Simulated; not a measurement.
CH$_{6}$FNSn, SMILES `N[CH](F)[SnH3]`. Charge 0, multiplicity 1. Sn: def2 effective core potential. The geometry is a stationary point of PBE0-D4/def2-TZVP. It is one conformer, not always the lowest.

```xyz
10

N     0.373    0.543    1.437
C     0.589   -0.384    0.408
F     0.249   -1.711    0.776
Sn   -0.570    0.132   -1.361
H     0.937    0.370    2.260
H    -0.597    0.641    1.701
H     1.654   -0.419    0.170
H    -0.723   -1.222   -2.384
H     0.197    1.409   -2.194
H    -2.108    0.640   -0.814
```

Q: What is the dipole moment at r2SCAN/def2-TZVPP? (Best estimate.)

A: The calculation gave: 1.23 D, with components (0.33, 0.94, 0.73) D in this frame, pointing from negative to positive charge.

Q: And with PBE, B3LYP, ωB97M-V? (Best estimate.)

A: Computed: PBE 1.24 D, B3LYP 1.21 D, ωB97M-V 1.17 D.

Q: Give the Mulliken charges with r2SCAN, B3LYP, ωB97M-V in def2-TZVPP. (Estimate.)

A: Computed: 
| atom | r2SCAN | B3LYP | ωB97M-V |
| --- | --- | --- | --- |
| N1 | -0.34 | -0.31 | -0.27 |
| C2 | 0.03 | -0.02 | -0.04 |
| F3 | -0.25 | -0.26 | -0.24 |
| Sn4 | 0.54 | 0.58 | 0.44 |
| H5 | 0.14 | 0.13 | 0.11 |
| H6 | 0.16 | 0.15 | 0.13 |
| H7 | 0.07 | 0.11 | 0.13 |
| H8 | -0.12 | -0.12 | -0.08 |
| H9 | -0.12 | -0.13 | -0.09 |
| H10 | -0.13 | -0.14 | -0.09 |

B3LYP here is the variant with VWN-RPA as its local correlation; programs differ in this.

Wall times of runs on this molecule (10 atoms): PBE0-D4/def2-TZVPP single point, 2.3 s; wB97M-V/def2-TZVPP single point, 8.5 s; PBE0-D4/def2-TZVP relaxation, 28 s. They ran on 4 threads of Arm Neoverse V2. The hosts were shared with other jobs. The program was a development build.
